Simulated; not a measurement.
Species: Ra3.75+. Configuration: [Hg] 6p(up 2.25, down 2) (fractional occupations, a model configuration).

Calculated with a radial shooting solver on a logarithmic mesh with Libxc functionals: scalar-relativistic Kohn-Sham, r2SCAN, spin-polarised, spherical densities, finite nucleus; meta-GGA in the generalised Kohn-Sham scheme; Fermi nuclear charge, rms radius 5.7211 fm.

Energy parts (eV):
part                       energy
total                  -679275.96
kinetic                 784527.34
electron-nucleus      -1704839.32
Hartree                 252890.84
exchange-correlation    -11854.83

Orbitals (lengths in bohr, moments of r in powers of bohr; r(max) is where P^2 peaks):
orbital  occ.  eigenvalue (eV)    r(max)
1s up       1        -104276.6  0.008783
1s down     1        -104276.6  0.008783
2s up       1        -19226.91   0.05164
2s down     1        -19226.90   0.05164
2p up       3        -16210.09   0.04363
2p down     3        -16210.08   0.04363
3s up       1        -4809.085    0.1458
3s down     1        -4809.081    0.1458
3p up       3        -3958.235    0.1475
3p down     3        -3958.229    0.1475
3d up       5        -3165.740    0.1205
3d down     5        -3165.733    0.1205
4s up       1        -1213.966    0.3259
4s down     1        -1213.954    0.3259
4p up       3        -934.4673    0.3460
4p down     3        -934.4550    0.3460
4d up       5        -633.8999    0.3501
4d down     5        -633.8857    0.3501
4f up       7        -309.6184    0.3087
4f down     7        -309.6027    0.3087
5s up       1        -280.3939    0.6897
5s down     1        -280.3593    0.6897
5p up       3        -196.9977    0.7649
5p down     3        -196.9746    0.7650
5d up       5        -104.4338    0.8791
5d down     5        -104.3950    0.8791
6s up       1         -67.9411     1.508
6s down     1         -67.6814     1.507
6p up    2.25         -47.6383     1.779
6p down     2         -47.3495     1.778

The highest occupied level is 6p down at -47.349 eV. The density falls to 0.001 e/bohr^3 at r = 3.59 bohr. The spin density at the nucleus is -2.624 e/bohr^3 (1s -0.368, 2s 0.172, 3s 0.248, 4s 0.241, 5s 0.931, 6s -3.847).

Run time: the calculation behind this took 0.19 s of wall time on one thread (processor not recorded).
